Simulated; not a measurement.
Gas-phase electronic energies from the program, PBE0-D4/def2-TZVP geometries. CBS: MP2 limit from def2 TZ/QZ plus the TZ coupled-cluster correction, frozen cores. DFT in def2-TZVPP. B3LYP here is the variant with VWN-RPA as its local correlation; programs differ in this. One conformer a species, not always the lowest.

Consider the substitution at a C–B bond: `CBN(C)[SiH3]` + `CNCS` → `CNCSC` + `BN(C)[SiH3]`.

```tsv
level	ΔE (kcal/mol)	difference from CCSD(T)/CBS
PBE-D4	8.5	-0.4
r2SCAN-D4	8.8	-0.1
PBE0-D4	9.1	0.2
B3LYP-D4	8.4	-0.5
ωB97X-V	8.6	-0.3
ωB97M-V	9.2	0.3
B2PLYP	8.7	-0.2
PBE	8.7	-0.2
r2SCAN	8.8	-0.1
PBE0	9.2	0.3
B3LYP	8.8	-0.1
HF/def2-TZVPP	8.8	-0.1
MP2/def2-TZVPP	8.8	-0.1
SCS-MP2/def2-TZVPP	8.3	-0.6
CCSD/def2-TZVPP	9.6	0.7
CCSD(T)/def2-TZVPP	9.3	0.4
HF/def2-QZVPP	8.7	-0.2
MP2/def2-QZVPP	8.5	-0.4
SCS-MP2/def2-QZVPP	8.1	-0.8
HF/CBS(def2)	8.7	-0.2
MP2/CBS(def2)	8.4	-0.5
CCSD/CBS(def2)	9.2	0.3
CCSD(T)/CBS	8.9	0
```

Largest T1 diagnostic among the species: 0.012.

CCSD(T)/CBS has its own doubt, a few kJ/mol and more with outer-core shells, so smaller differences from it don't rank the levels.

Wall times of runs on species here (11 to 15 atoms): PBE-D4/def2-TZVPP single point (4 runs), 2.9 to 4.5 s each; CCSD(T)/def2-TZVPP single point (4 runs), 4.9 to 11 min each. They ran on 2 to 4 threads of AMD EPYC 7B13 or AMD EPYC 7R13 (where recorded). Some hosts were shared, so the times are rough. The program was a development build.
